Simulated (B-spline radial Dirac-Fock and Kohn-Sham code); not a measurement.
# Elastic scattering of 16.3 keV electrons by atomic einsteinium

Method: relativistic (Dirac) partial waves in the static field of the Dirac-Fock atom with Furness-McCarthy exchange, without polarisation or absorption potentials. Computed with a radial atomic solver.

```
θ (°)  dσ/dΩ (a₀²/sr)  Sherman function
    5            19.6             0.000
   10            2.52             0.001
   15           0.769             0.005
   20           0.320             0.010
   25           0.165             0.008
   30          0.0987            -0.007
   35          0.0646            -0.030
   40          0.0450            -0.051
   45          0.0328            -0.061
   50          0.0248            -0.050
   55          0.0192            -0.017
   60          0.0151             0.038
   65          0.0120             0.106
   70         0.00953             0.179
   75         0.00765             0.245
   80         0.00618             0.290
   85         0.00505             0.298
   90         0.00423             0.256
   95         0.00367             0.156
  100         0.00335             0.008
  105         0.00324            -0.157
  110         0.00331            -0.302
  115         0.00355            -0.400
  120         0.00391            -0.448
  125         0.00438            -0.456
  130         0.00492            -0.435
  135         0.00550            -0.399
  140         0.00610            -0.355
  145         0.00669            -0.307
  150         0.00725            -0.259
  155         0.00776            -0.212
  160         0.00819            -0.167
  165         0.00854            -0.124
  170         0.00880            -0.082
  175         0.00896            -0.041
```

The total elastic cross section is 3.06 a₀², the first transport cross section 0.108 a₀² and the second, weighted with (3/2) sin²θ, 0.175 a₀². The mean deflection is ⟨1 − cos θ⟩ = 0.0354, and 0.99 % of the collisions scatter beyond 90°.

On this grid of angles the cross section has a minimum near 105°.

Phase shifts modulo π (rad) for κ = −1 to −5: 1.241, -0.651, 1.256, 0.364, -0.283.
